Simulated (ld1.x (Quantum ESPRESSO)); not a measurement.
# Pseudopotential generation for Yb: TM, PBE, scalar-relativistic.

The input file (ld1.x (Quantum ESPRESSO) 7.5):

```
&input
   title='Yb', zed=70., rel=1, dft='PBE', iswitch=3,
   config='[Xe] 4f14 5d0 6s2 6p0',
   nld=4, rlderiv=4.20, eminld=-2.0, emaxld=5.0, deld=0.02
 /
 &inputp
   pseudotype=2, tm=.true., lloc=1,
   nlcc=.true., new_core_ps=.true., rcore=0.95,
   file_pseudopw='Yb.UPF', file_wfcaegen='ae.wfc', file_wfcncgen='nc.wfc', file_beta='beta', file_chi='chi'
 /
4
6S  1  0   2.00   0.00  3.65  3.65  0.0
5D  3  2   0.00   0.00  3.80  3.80  0.0
4F  4  3  14.00   0.00  1.15  1.15  0.0
6P  2  1   0.00   0.00  3.85  3.85  0.0
 &test
   configts(1)='4f14 5d0 6s2 6p0'
 /
```

Command:

```bash
ld1.x < Yb.in > Yb.out
```

Output (shortened: banner, matrices, multipoles, cross overlaps and the repeated all-electron block are left out):

```
[... start of the log left out ...]
     s(5S/5S) =  1.000000  <r> =   1.2082  <r2> =    1.6466  r(max) =   1.0661
     s(5P/5P) =  1.000000  <r> =   1.4508  <r2> =    2.4071  r(max) =   1.2386
     s(4D/4D) =  1.000000  <r> =   0.5600  <r2> =    0.3644  r(max) =   0.4912
     s(4F/4F) =  1.000001  <r> =   0.7913  <r2> =    0.8865  r(max) =   0.4851
     s(5D/5D) =  1.000000  <r> =   3.9147  <r2> =   20.6167  r(max) =   2.1202
     s(6S/6S) =  1.000000  <r> =   3.9257  <r2> =   17.6385  r(max) =   3.2838
     s(6P/6P) =  1.000000  <r> =   5.8547  <r2> =   39.8916  r(max) =   4.6600

     ------------------------ End of All-electron run ------------------------

     --------------------- Generating NC pseudopotential ---------------------

      Generating local pot.: lloc=1, matching radius rcloc =   3.8500

      Computing core charge for nlcc:

       r > 0.95 : true rho core
      Core charge pseudized with two Bessel functions
      Integrated core pseudo-charge :  18.48

      Wfc   6S  rcut= 3.675  Using Troullier-Martins method

      Wfc   5D  rcut= 3.768  Using Troullier-Martins method

      Wfc   4F  rcut= 1.164  Using Troullier-Martins method

     ------------------- End of pseudopotential generation -------------------

     Computing logarithmic derivative in   4.19031

 %%%%%%%%%%%%%%%%%%%%%%%%%%%%%%%%%%%%%%%%%%%%%%%%%%%%%%%%%%%%%%%%%%%%%%%%%%%%%%
     Error in routine run_pseudo (1):
     Errors in PS-KS equation
 %%%%%%%%%%%%%%%%%%%%%%%%%%%%%%%%%%%%%%%%%%%%%%%%%%%%%%%%%%%%%%%%%%%%%%%%%%%%%%

     stopping ...
```

The run stopped because the pseudo-atom solver did not find the valence states with the expected number of nodes, which is the usual sign of a ghost state.

The run took about 0.66 s on one core of a shared server CPU.
